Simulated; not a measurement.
Valence configurations of neutral lawrencium (all share [Rn]). Calculated with a radial shooting solver on a logarithmic mesh with Libxc functionals: scalar-relativistic Kohn-Sham, BLYP, spin-polarised, spherical densities, finite nucleus; open shells are filled with parallel spins first (spin-orbit coupling, left out, can overturn this in heavy ions); Fermi nuclear charge, rms radius 5.95 fm (estimated from 0.836 A^(1/3) + 0.57 fm). Order these by energy: 5f13 6d1 7s2 7p1; 5f14 6d1 7s1 7p1; 5f14 6d1 7s2; 5f14 7s2 7p1; 5f13 6d1.5 7s2 7p0.5; 5f12 7s2 7p3; 5f13 7s2 7p2; 5f14 6d2 7p1; 5f13 6d2 7s2; 5f13.5 6d2 7s1.5.

Answer. From the lowest, in eV above it: 5f14 6d1 7s2 0.000; 5f14 7s2 7p1 0.635; 5f14 6d1 7s1 7p1 3.699; 5f13.5 6d2 7s1.5 6.970; 5f14 6d2 7p1 7.533; 5f13 6d2 7s2 11.813; 5f13 6d1.5 7s2 7p0.5 12.549; 5f13 6d1 7s2 7p1 13.538; 5f13 7s2 7p2 16.314; 5f12 7s2 7p3 39.058. NIST lists [Rn] 5f14 7s2 7p1 as the ground configuration; this level of theory puts 5f14 6d1 7s2 lower, by 0.635 eV. The energies are those of spherical high-spin densities, not of single terms.

Time and hardware: 10 timed runs behind this took 0.45 to 0.68 s of wall time each (median 0.61 s), on one thread (processor not recorded).
